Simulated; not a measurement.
Program: an electronic-structure code. Geometries: PBE0-D4/def2-TZVP. ΔE: electronic, gas phase. CBS: MP2 limit from def2 TZ/QZ plus the TZ coupled-cluster correction, frozen cores. This one scheme is used for every species. Functionals use def2-TZVPP. For Ge outer-core shells are correlated without core-valence functions, which leaves a few kJ/mol of doubt a bond. Scalar relativity is left out up to krypton. Each species was taken in one conformer, which may not be the lowest.

`C[CH2][GeH2][Cl]` + `BO` → `BOCC` + `[Cl][GeH3]`  (substitution at a C–Ge bond)

`C[CH2][GeH2][Cl]`:

Cartesian coordinates in Å:
```
C -0.098 0.469 1.358
C -0.376 -0.606 0.318
Ge 0.416 -0.215 -1.419
Cl -0.445 1.649 -2.114
H 0.973 0.585 1.540
H -0.570 0.224 2.313
H -0.483 1.440 1.037
H 0.015 -1.577 0.636
H -1.450 -0.734 0.159
H 1.932 0.029 -1.335
H 0.085 -1.265 -2.491
```

`BO`:

Cartesian coordinates in Å:
```
B 0.320 0.258 -0.090
O -0.386 -0.889 -0.121
H 1.347 0.276 -0.704
H -0.079 1.207 0.529
H -1.201 -0.852 0.386
```

`BOCC`:

Cartesian coordinates in Å:
```
B -1.338 0.913 -1.118
O -0.746 0.753 0.072
C 0.593 0.292 0.197
C 0.620 -1.046 0.894
H -2.472 1.296 -1.114
H -0.734 0.676 -2.132
H 1.053 0.231 -0.795
H 1.135 1.041 0.782
H 0.134 -0.982 1.869
H 0.104 -1.804 0.301
H 1.652 -1.371 1.043
```

`[Cl][GeH3]`:

Z-matrix (Å, degrees):
```
Ge
Cl 1 2.155
H 1 1.532 2 107.1
H 1 1.532 2 107.1 3 -120.0
H 1 1.532 2 107.1 3 120.0
```

CCSD(T)/CBS gives +17.2 kcal/mol.

Question: Another level gave +14.4 kcal/mol. Which?
A. CAM-B3LYP/def2-TZVPP
B. revPBE-D4/def2-TZVPP
C. BLYP-D4/def2-TZVPP
D. PBE-QIDH/def2-TZVPP

Answer: C. BLYP-D4 14.4, revPBE-D4 15.5, PBE-QIDH 16.6, CAM-B3LYP 13.1 kcal/mol.

Largest T1 diagnostic among the species: 0.014.

At CCSD(T), def2-SVP lies −4.2 kcal/mol from the extrapolated value and def2-TZVPP −0.7 kcal/mol. Leaving LDA and LC-ωPBE aside and taking each functional with its dispersion term where it has one, the values, not all of them listed here, spread over 2.8 kcal/mol, from CAM-B3LYP-D4 to PBE-QIDH. LDA lies −0.8 kcal/mol from PBE without D4.

CCSD(T)/CBS has its own doubt, a few kJ/mol and more with outer-core shells, so smaller differences from it don't rank the levels.

Wall-clock times of runs on species here (5 to 11 atoms): revPBE-D4/def2-TZVPP single point (4 runs), 0.55 to 1.9 s each on 2 to 4 threads; PBE-D4/def2-TZVPP single point (4 runs), 0.75 to 2.2 s each on 2 to 4 threads; CCSD(T)/def2-SVP single point (4 runs), 0.3 to 6 s each on 2 to 4 threads; LC-wPBE/def2-TZVPP single point (2 runs), 1.6 to 2.4 s each on 4 threads; PBE0-D4/def2-TZVP relaxation (4 runs), 3.9 to 19 s each on 2 to 4 threads; PBE0-D4/def2-TZVP vibrational analysis (4 runs), 13 s to 2.3 min each on 2 to 4 threads. The processor was Arm Neoverse V1 (where recorded). Some hosts were shared, and the program was a development build.
